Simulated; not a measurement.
Values are calculated unless marked as measured or tabulated.
Problem. The mean radii <r> (bohr) of the occupied orbitals of an atom or ion are listed with their occupations. Level of theory: scalar-relativistic Kohn-Sham, PBE, spin-polarised, spherical densities, finite nucleus; Fermi nuclear charge, rms radius of each element as measured or else 0.836 A^(1/3) + 0.57 fm (a radial shooting solver on a logarithmic mesh with Libxc functionals).

| orbital | occ. | <r> |
|---|---|---|
| 1s down | 1 | 0.01105 |
| 1s up | 1 | 0.01105 |
| 2s up | 1 | 0.04635 |
| 2s down | 1 | 0.04635 |
| 2p up | 3 | 0.04520 |
| 2p down | 3 | 0.04520 |
| 3s up | 1 | 0.1202 |
| 3s down | 1 | 0.1202 |
| 3p up | 3 | 0.1279 |
| 3p down | 3 | 0.1279 |
| 3d up | 5 | 0.1173 |
| 3d down | 5 | 0.1173 |
| 4s up | 1 | 0.2572 |
| 4s down | 1 | 0.2572 |
| 4p up | 3 | 0.2835 |
| 4p down | 3 | 0.2835 |
| 4d up | 5 | 0.2927 |
| 4d down | 5 | 0.2927 |
| 4f up | 7 | 0.2805 |
| 4f down | 7 | 0.2805 |
| 5s up | 1 | 0.5155 |
| 5s down | 1 | 0.5155 |
| 5p up | 3 | 0.5894 |
| 5p down | 3 | 0.5895 |
| 5d up | 5 | 0.6747 |
| 5d down | 5 | 0.6746 |
| 6s up | 1 | 1.111 |
| 6s down | 1 | 1.108 |
| 6p up | 3 | 1.411 |
| 6p down | 3 | 1.403 |
| 5f up | 7 | 0.9000 |
| 5f down | 7 | 0.8953 |
| 7s up | 1 | 2.887 |
| 7s down | 1 | 2.945 |
| 6d up | 2 | 2.281 |
| 7d up | 1 | 10.48 |

Name the element and its charge. Open shells, if any, are filled with parallel spins first.

Solution. Z = 105, dubnium, charge 0: Db in [Rn] 5f14 6d2 7s2 7d1. The 1s radius gives Z: for a bare nucleus <r> = (2 gamma + 1)/(2Z) with gamma = sqrt(1 - (Z/c)^2), 0.01088 bohr for Z = 105, and screening makes it slightly larger (0.01105 here). The occupations add up to 105, and the charge is Z minus that.

Cost: the calculation behind this took 0.61 s of wall time on one thread (processor not recorded).
